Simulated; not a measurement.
Reactions of FH4NO2Zr (`[NH2][Zr]([OH])([OH])[F]`).

Program: an electronic-structure code. Geometries: PBE0-D4/def2-TZVP. ΔE: electronic, gas phase. CBS: MP2 limit from def2 TZ/QZ plus the TZ coupled-cluster correction, frozen cores. This one scheme is used for every species. DFT in def2-TZVPP. Elements past krypton have def2 core potentials. For Br, Ge, I, Se, Zr outer-core shells are correlated without core-valence functions, which leaves a few kJ/mol of doubt a bond. Scalar relativity is left out up to krypton. One conformer a species, not always the lowest.

| reaction | CCSD(T)/CBS(def2) (kcal/mol) |
| --- | --- |
| `[NH2][Zr]([OH])([OH])[F]` + CH₄ → `[CH3][Zr]([NH2])([OH])[F]` + H₂O | 41.1 |
| `[NH2][Zr]([OH])([OH])[F]` + `C#[C][GeH2][NH2]` → `C#[C][Zr]([OH])([OH])[F]` + `[NH2][GeH2][NH2]` | 8.8 |
| `[NH2][Zr]([OH])([OH])[F]` + `IC1=C[SiH2]1` → `[OH][Zr]([OH])([F])[I]` + `NC1=C[SiH2]1` | ? |
| `[NH2][Zr]([OH])([OH])[F]` + `C#C` → `C#[C][Zr]([OH])([OH])[F]` + NH₃ | 6.0 |
| `[NH2][Zr]([OH])([OH])[F]` + H₂Se → `[OH][Zr]([OH])([F])[SeH]` + NH₃ | -11.7 |
| `[NH2][Zr]([OH])([OH])[F]` + H₂O → `[OH][Zr]([OH])([OH])[F]` + NH₃ | ? |
| `[NH2][Zr]([OH])([OH])[F]` + H–F → `[OH][Zr]([OH])([F])[F]` + NH₃ | ? |
| `[NH2][Zr]([OH])([OH])[F]` + CH₄ → `[CH3][Zr]([NH2])([OH])[OH]` + H–F | 52.8 |
| `[NH2][Zr]([OH])([OH])[F]` + `N[SiH](F)Br` → `[NH2][Zr]([NH2])([OH])[OH]` + `F[SiH](F)Br` | 10.9 |
| `[NH2][Zr]([OH])([OH])[F]` + `CC[SiH2]C` → `[CH3][Zr]([NH2])([OH])[F]` + `CC[SiH2]O` | 18.4 |

(1) Fill in the missing values. (Estimate.)

Largest T1 diagnostic: 0.017, for `C#[C][Zr]([OH])([OH])[F]`.

Results:

(1) The program gave: `[NH2][Zr]([OH])([OH])[F]` + `IC1=C[SiH2]1` → `[OH][Zr]([OH])([F])[I]` + `NC1=C[SiH2]1`: -22.9 kcal/mol; `[NH2][Zr]([OH])([OH])[F]` + H₂O → `[OH][Zr]([OH])([OH])[F]` + NH₃: -16.1 kcal/mol; `[NH2][Zr]([OH])([OH])[F]` + H–F → `[OH][Zr]([OH])([F])[F]` + NH₃: -28.0 kcal/mol.

Wall times of runs on species here (2 to 14 atoms): PBE0-D4/def2-TZVPP single point (23 runs), 0.15 to 4.6 s each on 2 to 4 threads, plus one NVIDIA H100 GPU for one of the runs; PBE0-D4/def2-TZVP vibrational analysis (23 runs), 0.8 s to 2.8 min each on 2 to 4 threads, plus one NVIDIA H100 GPU for one of the runs. They ran on various AMD EPYC, Arm Neoverse and Intel Xeon processors (where recorded). Some hosts and some GPUs were shared, so the times are rough. The program was a development build.
